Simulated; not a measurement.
Program: an electronic-structure code. Geometries: PBE0-D4/def2-TZVP. ΔE: electronic, gas phase. CCSD(T)/CBS adds triple-zeta CCSD(T) − MP2 to the extrapolated MP2 energy (def2 sets, frozen cores). This one scheme is used for every species. Functionals use def2-TZVPP. One conformer a species, not always the lowest.

Consider the substitution at a C–N bond: `BN(C)CC` + `C#CO` → `C#COCC` + `BNC`.

```csv
level,ΔE (eV)
PBE0-D4,0.05
PBE,0.00
```

**Question.** What does CCSD(T)/CBS give? (An estimate is asked.)

**Answer.** The program gave: +0.07 eV. The listed levels differ from it by -0.02, -0.07 eV.

Largest T1 diagnostic among the species: 0.013.

The D4 term adds +0.06 eV with B3LYP and +0.03 eV with PBE0; it sums over pairs of atoms, weighted by their polarisabilities, and B3LYP, whose exchange is more repulsive, gets the larger term. In def2-TZVPP, CCSD(T) changes the Hartree–Fock value by +0.19 eV (the triples alone add +0.01 eV) and MP2 changes it by +0.21 eV.

B3LYP here is the variant with VWN-RPA as its local correlation; programs differ in this.

CCSD(T)/CBS has its own doubt, a few kJ/mol and more with outer-core shells, so smaller differences from it don't rank the levels.

Wall times of runs on species here (5 to 15 atoms): PBE0-D4/def2-TZVPP single point (4 runs), 0.45 to 10 s each; PBE0-D4/def2-TZVP vibrational analysis (3 runs), 10 s to 17 min each. They ran on 4 threads of various Arm Neoverse and Intel Xeon processors. The hosts were shared, so the times are rough. The program was a development build.
